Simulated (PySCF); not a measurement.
Question: Give a PBE0-D3(BJ)/def2-SVP geometry of `Fc1ccccc1F`.

Answer: 
Z-matrix in Å and degrees, rows numbered from 1:
```
F 
C   1  1.3274
C   2  1.3873  1  120.83
C   3  1.3953  2  119.60  1   179.85
C   4  1.3934  3  120.17  2     0.01
C   5  1.3953  4  120.12  3     0.01
C   6  1.3872  5  119.56  4    -0.03
F   7  1.3273  2  118.99  1    -0.01
H   3  1.0916  2  118.50  1    -0.07
H   4  1.0917  3  119.56  2  -179.96
H   5  1.0917  4  120.31  3  -179.99
H   6  1.0917  5  121.90  4  -179.98
```

The 6-membered ring C2–C3–C4–C5–C6–C7 has internal angles of 119.6° to 120.3° (sum 720°, against 720° for a flat polygon); it is planar, 0.00 Å rms from its mean plane, widest ring torsion 0°. The 8 heavy atoms lie in one plane (0.001 Å rms).

Theory: PySCF, PBE0-D3(BJ)/def2-SVP geometry optimisation, gas phase.

Point group: C2v (every atom within 0.08 Å of its image). Not checked by PBE0-D3(BJ)/def2-SVP frequencies.

The PBE0-D3(BJ)/def2-SVP geometry optimisation behind this (12 atoms in its input) needed 24 s (wall time) on one thread (processor not recorded).
